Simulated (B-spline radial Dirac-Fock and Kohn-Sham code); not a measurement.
# Radiative decay of the 2p3/2 hole in Md⁶⁺

System: Md⁶⁺, [Rn] 5f9.

The computed values come from a B-spline atomic structure program: one-electron (LDA, Dirac) transition rates at Dirac-Fock energies.

```csv
line,multipole,energy (eV),width (meV),share (%)
Lℓ,E1,13907.5,285,5.16
L3-M2,E2,14345.2,3.83,0.0691
L3-M3,E2,15791.5,3.55,0.0641
Lα2,E1,16462.7,414,7.48
Lα1,E1,16735.3,3630,65.6
Lβ6,E1,19324.5,74.2,1.34
Lβ15,E1,20244.9,86.1,1.56
Lβ2,E1,20315.2,800,14.5
L3-N6,E2,20736.7,1.57,0.0284
L3-N7,E2,20755.7,8.58,0.155
Lβ7,E1,20880.9,20.6,0.373
L3-O4,E1,21199.7,18.9,0.343
Lβ5,E1,21215.4,177,3.19
L3-P1,E1,21303.0,4.74,0.0856
```

The listed lines hold 99.9 % of the radiative rate. The radiative width is 5.53 eV in the length form and 5.62 eV in the velocity form; the two differ because the transition energies are not eigenvalue differences of the potential that gave the orbitals.
